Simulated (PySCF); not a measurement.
All values below come from CAM-B3LYP-D3(BJ)/def2-TZVP (PySCF 2.14.0).

```python
import json, numpy as np
from pyscf import gto, dft
from fastk import lowrank_exchange
atoms = """
C     -1.170300     0.084228     0.228754
C     -0.149048    -0.768250    -0.317176
B      0.343881     0.570434     0.197406
B      1.186994    -0.758017    -0.531052
H     -1.608188    -0.183356     1.185488
H     -1.876348     0.545943    -0.454627
H      0.978906     1.507653     0.510208
H      2.294104    -0.998635    -0.819000
"""
def scf(charge, spin, dm0=None):
    mol = gto.M(atom=atoms, basis='def2-tzvp', ecp={}, charge=charge, spin=spin, verbose=4, max_memory=5040)
    mf = dft.KS(mol, xc='cam-b3lyp').density_fit(auxbasis="def2-universal-jkfit")
    mf.disp = 'd3bj'
    mf.grids.level = 3
    mf.conv_tol = 1e-8
    mf.max_cycle = 60
    mf.kernel(dm0)
    if not mf.converged:
        mf = mf.newton().run(mf.mo_coeff, mf.mo_occ).undo_soscf()
    return mf
mf = scf(0, 0)
lowrank_exchange(mf)  # same exchange matrices as the stock routine, built faster for response steps
e, occ = np.ravel(mf.mo_energy), np.ravel(mf.mo_occ)
ev = 27.211386245988
occupied, empty = np.sort(e[occ > 0]) * ev, np.sort(e[occ == 0]) * ev
print("highest occupied levels (eV):", np.round(occupied[-6:], 3))
print("lowest empty levels (eV):", np.round(empty[:6], 3))
res = dict(converged=bool(mf.converged), energy=mf.e_tot, dispersion=float(mf.get_dispersion()) if mf.do_disp() else 0.0, nlc=bool(mf.do_nlc()), nao=mf.mol.nao, cycles=mf.cycles,
           occupied=occupied[-8:].tolist(), empty=empty[:8].tolist(), dipole=mf.dip_moment().tolist(), s2=float(mf.spin_square()[0]),
           mulliken=mf.mulliken_pop(verbose=3)[1].tolist(), meta_lowdin=mf.mulliken_meta(verbose=3)[1].tolist())
mf.grids = dft.gen_grid.Grids(mf.mol).set(level=1).build()  # coarser grid for the response steps
for singlet, n in ((True, 6), (False, 3)):
    td = mf.TDA(); td.singlet = singlet; td.nstates = n; td.conv_tol = 1e-4; td.kernel(); td.analyze(verbose=3)
    res["singlets" if singlet else "triplets"] = dict(e=(td.e * ev).tolist(), converged=np.ravel(td.converged).tolist(), f=td.oscillator_strength().tolist() if singlet else None)
dm = mf.make_rdm1()
res["vertical"] = []
for charge, spin in [(1, 1)]:
    ion = scf(charge, spin, np.array([dm / 2, dm / 2]) if dm.ndim == 2 else dm.sum(0))
    res["vertical"].append(dict(charge=charge, spin=spin, energy=ion.e_tot, converged=bool(ion.converged), s2=float(ion.spin_square()[0]), homo=float(np.ravel(ion.mo_energy)[np.ravel(ion.mo_occ) > 0].max() * ev)))
json.dump(res, open("result.json", "w"))
```

Output (fastk is a local helper that only speeds up exchange builds; the second block of atomic charges is the meta-Löwdin one):

```
nuclear repulsion = 83.8794160993807
number of shells = 60
number of NR pGTOs = 216
number of NR cGTOs = 148
basis = def2-tzvp
ecp = {}

******** <class 'pyscf.df.df_jk.DFRKS'> ********
method = DFRKS
initial guess = minao
damping factor = 0
level_shift factor = 0
DIIS = <class 'pyscf.scf.diis.CDIIS'>
diis_start_cycle = 1
diis_space = 8
diis_damp = 0
SCF conv_tol = 1e-08
SCF conv_tol_grad = None
SCF max_cycles = 60
direct_scf = False
XC library pyscf.dft.libxc version 7.1.2
    S. Lehtola, C. Steigemann, M. J. T. Oliveira, and M. A. L. Marques,  SoftwareX 7, 1–5 (2018)
XC functionals = cam-b3lyp
    T. Yanai, D. P. Tew, and N. C. Handy,  Chem. Phys. Lett. 393, 51 (2004)
radial grids:
    Treutler-Ahlrichs [JCP 102, 346 (1995); DOI:10.1063/1.469408] (M4) radial grids

becke partition: Becke, JCP 88, 2547 (1988); DOI:10.1063/1.454033
grids dens level: 3
symmetrized grids: False
small_rho_cutoff = 0
Initial guess from minao.
tot grids = 95560
******** <class 'pyscf.df.df.DF'> ********
auxbasis = def2-universal-jkfit
Create RSH-DF object <pyscf.df.df.DF object at 0xac4edab3550> for omega=0.33
******** <class 'pyscf.df.df.DF'> ********
auxbasis = auxmol.basis = def2-universal-jkfit
Calc dispersion correction with DFTD3.
Parameters: xc=cam-b3lyp, version=d3bj, atm=False
init E= -128.99679314322
  HOMO = -0.301765440955101  LUMO = -0.0424696760777048  gap/eV = 7.05580
cycle= 1 E= -128.1709358389  delta_E= 0.826  |g|= 0.29  |ddm|= 2.19
  HOMO = -0.288162492805212  LUMO = 0.0377670326523045  gap/eV = 8.86899
cycle= 2 E= -128.17866635913  delta_E= -0.00773  |g|= 0.272  |ddm|= 0.451
  HOMO = -0.331949300217949  LUMO = 0.0249586208666515  gap/eV = 9.71196
cycle= 3 E= -128.197316755711  delta_E= -0.0187  |g|= 0.0653  |ddm|= 0.209
  HOMO = -0.33408619249259  LUMO = 0.0222166689897057  gap/eV = 9.69549
cycle= 4 E= -128.198345553587  delta_E= -0.00103  |g|= 0.021  |ddm|= 0.0551
  HOMO = -0.331603131486151  LUMO = 0.0240054593316739  gap/eV = 9.67660
cycle= 5 E= -128.19847189212  delta_E= -0.000126  |g|= 0.00265  |ddm|= 0.018
  HOMO = -0.331718000094893  LUMO = 0.024065732271044  gap/eV = 9.68137
cycle= 6 E= -128.198473832819  delta_E= -1.94e-06  |g|= 0.00139  |ddm|= 0.00317
  HOMO = -0.331699518707833  LUMO = 0.0240371452195175  gap/eV = 9.68009
cycle= 7 E= -128.198474347017  delta_E= -5.14e-07  |g|= 0.000229  |ddm|= 0.001
  HOMO = -0.331697345904787  LUMO = 0.0240477583369971  gap/eV = 9.68032
cycle= 8 E= -128.198474372447  delta_E= -2.54e-08  |g|= 4.85e-05  |ddm|= 0.000454
  HOMO = -0.331701611874682  LUMO = 0.024045669678836  gap/eV = 9.68038
cycle= 9 E= -128.198474374211  delta_E= -1.76e-09  |g|= 1.08e-05  |ddm|= 0.00011
  HOMO = -0.331701105526714  LUMO = 0.0240470802506555  gap/eV = 9.68040
Extra cycle  E= -128.198474374292  delta_E= -8.08e-11  |g|= 5.72e-06  |ddm|= 2.01e-05
converged SCF energy = -128.198474374292
highest occupied levels (eV): [-14.66  -14.233 -13.088 -11.576  -9.254  -9.026]
lowest empty levels (eV): [0.654 1.197 1.484 2.022 2.496 2.831]
Calc dispersion correction with DFTD3.
Parameters: xc=cam-b3lyp, version=d3bj, atm=False
Dipole moment(X, Y, Z, Debye): -0.18235,  0.78786,  0.38005
 ** Mulliken atomic charges  **
charge of    0C =     -0.24625
charge of    1C =      0.20937
charge of    2B =     -0.04074
charge of    3B =     -0.28229
charge of    4H =      0.12827
charge of    5H =      0.12826
charge of    6H =      0.05575
charge of    7H =      0.04763
 ** Mulliken atomic charges  **
charge of    0C =     -0.26315
charge of    1C =     -0.08141
charge of    2B =      0.04995
charge of    3B =     -0.08548
charge of    4H =      0.12628
charge of    5H =      0.12628
charge of    6H =      0.06885
charge of    7H =      0.05869
tot grids = 30608

******** <class 'pyscf.tdscf.rks.TDA'> for <class 'pyscf.df.df_jk.DFRKS'> ********
nstates = 6 singlet
deg_eia_thresh = 1.000e-03
wfnsym = None
conv_tol = 0.0001
eigh lindep = 1e-12
eigh level_shift = 0
eigh max_cycle = 100

Excitation energies (eV)
[5.64612117 5.98602061 6.28273067 6.57599691 6.72730389 7.8305178 ]

** Singlet excitation energies and oscillator strengths **
Excited State   1:      5.64612 eV    219.59 nm  f=0.0003
Excited State   2:      5.98602 eV    207.12 nm  f=0.0130
Excited State   3:      6.28273 eV    197.34 nm  f=0.0368
Excited State   4:      6.57600 eV    188.54 nm  f=0.0253
Excited State   5:      6.72730 eV    184.30 nm  f=0.0011
Excited State   6:      7.83052 eV    158.33 nm  f=0.0123

******** <class 'pyscf.tdscf.rks.TDA'> for <class 'pyscf.df.df_jk.DFRKS'> ********
nstates = 3 triplet
deg_eia_thresh = 1.000e-03
wfnsym = None
conv_tol = 0.0001
eigh lindep = 1e-12
eigh level_shift = 0
eigh max_cycle = 100

Excitation energies (eV)
[4.90131215 5.17100331 5.53762855]

** Triplet excitation energies and oscillator strengths **
Excited State   1:      4.90131 eV    252.96 nm  f=0.0000
Excited State   2:      5.17100 eV    239.77 nm  f=0.0000
Excited State   3:      5.53763 eV    223.89 nm  f=0.0000

nuclear repulsion = 83.8794160993807
number of shells = 60
number of NR pGTOs = 216
number of NR cGTOs = 148
basis = def2-tzvp
ecp = {}

******** <class 'pyscf.df.df_jk.DFUKS'> ********
method = DFUKS
initial guess = minao
damping factor = 0
level_shift factor = 0
DIIS = <class 'pyscf.scf.diis.CDIIS'>
diis_start_cycle = 1
diis_space = 8
diis_damp = 0
SCF conv_tol = 1e-08
SCF conv_tol_grad = None
SCF max_cycles = 60
direct_scf = False
number electrons alpha = 13  beta = 12
XC library pyscf.dft.libxc version 7.1.2
    S. Lehtola, C. Steigemann, M. J. T. Oliveira, and M. A. L. Marques,  SoftwareX 7, 1–5 (2018)
XC functionals = cam-b3lyp
    T. Yanai, D. P. Tew, and N. C. Handy,  Chem. Phys. Lett. 393, 51 (2004)
radial grids:
    Treutler-Ahlrichs [JCP 102, 346 (1995); DOI:10.1063/1.469408] (M4) radial grids

becke partition: Becke, JCP 88, 2547 (1988); DOI:10.1063/1.454033
grids dens level: 3
symmetrized grids: False
small_rho_cutoff = 0
tot grids = 95560
******** <class 'pyscf.df.df.DF'> ********
auxbasis = def2-universal-jkfit
Create RSH-DF object <pyscf.df.df.DF object at 0xac4edad2790> for omega=0.33
******** <class 'pyscf.df.df.DF'> ********
auxbasis = auxmol.basis = def2-universal-jkfit
Calc dispersion correction with DFTD3.
Parameters: xc=cam-b3lyp, version=d3bj, atm=False
init E= -128.198474374292
  alpha nocc = 13  HOMO = -0.3317011514767  LUMO = 0.0240462616858712
  beta  nocc = 12  HOMO = -0.340078304818442  LUMO = -0.331701151476698

WARN: HOMO -0.3317011514767 >= LUMO -0.331701151476698

cycle= 1 E= -127.790128694666  delta_E= 0.408  |g|= 0.23  |ddm|= 0.378
  alpha nocc = 13  HOMO = -0.661926372568459  LUMO = -0.253701409237734
  beta  nocc = 12  HOMO = -0.657379129189636  LUMO = -0.486915033440379
  HOMO = -0.65737912919  LUMO = -0.48691503344  gap/eV = 4.63856
cycle= 2 E= -127.808065437659  delta_E= -0.0179  |g|= 0.208  |ddm|= 0.353
  alpha nocc = 13  HOMO = -0.612979308171217  LUMO = -0.205261840110203
  beta  nocc = 12  HOMO = -0.608025049522524  LUMO = -0.420122558293961
  HOMO = -0.608025049523  LUMO = -0.420122558294  gap/eV = 5.11309
cycle= 3 E= -127.829648260446  delta_E= -0.0216  |g|= 0.0349  |ddm|= 0.142
  alpha nocc = 13  HOMO = -0.600183609717039  LUMO = -0.196583195090785
  beta  nocc = 12  HOMO = -0.595874204734308  LUMO = -0.409132017766598
  HOMO = -0.595874204734  LUMO = -0.409132017767  gap/eV = 5.08151
cycle= 4 E= -127.830298454388  delta_E= -0.00065  |g|= 0.0133  |ddm|= 0.0358
  alpha nocc = 13  HOMO = -0.600286076768587  LUMO = -0.196021725552745
  beta  nocc = 12  HOMO = -0.596196792083116  LUMO = -0.406293507526456
  HOMO = -0.596196792083  LUMO = -0.406293507526  gap/eV = 5.16753
cycle= 5 E= -127.830439956048  delta_E= -0.000142  |g|= 0.00351  |ddm|= 0.0158
  alpha nocc = 13  HOMO = -0.599981661415452  LUMO = -0.195828424545978
  beta  nocc = 12  HOMO = -0.596141464296402  LUMO = -0.405841905345788
  HOMO = -0.596141464296  LUMO = -0.405841905346  gap/eV = 5.17831
cycle= 6 E= -127.830465417079  delta_E= -2.55e-05  |g|= 0.00213  |ddm|= 0.00643
  alpha nocc = 13  HOMO = -0.600176678879667  LUMO = -0.19599454315632
  beta  nocc = 12  HOMO = -0.596398440449956  LUMO = -0.40574846396451
  HOMO = -0.59639844045  LUMO = -0.405748463965  gap/eV = 5.18785
cycle= 7 E= -127.830472044508  delta_E= -6.63e-06  |g|= 0.000935  |ddm|= 0.00284
  alpha nocc = 13  HOMO = -0.600173981162285  LUMO = -0.19609991700008
  beta  nocc = 12  HOMO = -0.596457411418974  LUMO = -0.405703374228565
  HOMO = -0.596457411419  LUMO = -0.405703374229  gap/eV = 5.19068
cycle= 8 E= -127.830473510851  delta_E= -1.47e-06  |g|= 0.000311  |ddm|= 0.00169
  alpha nocc = 13  HOMO = -0.600142710902833  LUMO = -0.19603637384976
  beta  nocc = 12  HOMO = -0.596445072094845  LUMO = -0.40569330451331
  HOMO = -0.596445072095  LUMO = -0.405693304513  gap/eV = 5.19062
cycle= 9 E= -127.830473658781  delta_E= -1.48e-07  |g|= 0.000112  |ddm|= 0.000505
  alpha nocc = 13  HOMO = -0.600144339978616  LUMO = -0.196049614232183
  beta  nocc = 12  HOMO = -0.596455545468444  LUMO = -0.405692395516578
  HOMO = -0.596455545468  LUMO = -0.405692395517  gap/eV = 5.19093
cycle= 10 E= -127.830473683268  delta_E= -2.45e-08  |g|= 3.88e-05  |ddm|= 0.000218
  alpha nocc = 13  HOMO = -0.600138870763715  LUMO = -0.196043221777829
  beta  nocc = 12  HOMO = -0.596454819398367  LUMO = -0.405690817088981
  HOMO = -0.596454819398  LUMO = -0.405690817089  gap/eV = 5.19095
cycle= 11 E= -127.830473687409  delta_E= -4.14e-09  |g|= 1.43e-05  |ddm|= 0.000103
  alpha nocc = 13  HOMO = -0.600135131818714  LUMO = -0.196040539605224
  beta  nocc = 12  HOMO = -0.596451574836813  LUMO = -0.405686570468699
  HOMO = -0.596451574837  LUMO = -0.405686570469  gap/eV = 5.19098
Extra cycle  E= -127.830473687795  delta_E= -3.86e-10  |g|= 9.71e-06  |ddm|= 2.33e-05
converged SCF energy = -127.830473687795  <S^2> = 0.75350224  2S+1 = 2.0034992
```

Cost: about 2.1 core-minutes (a rough figure).
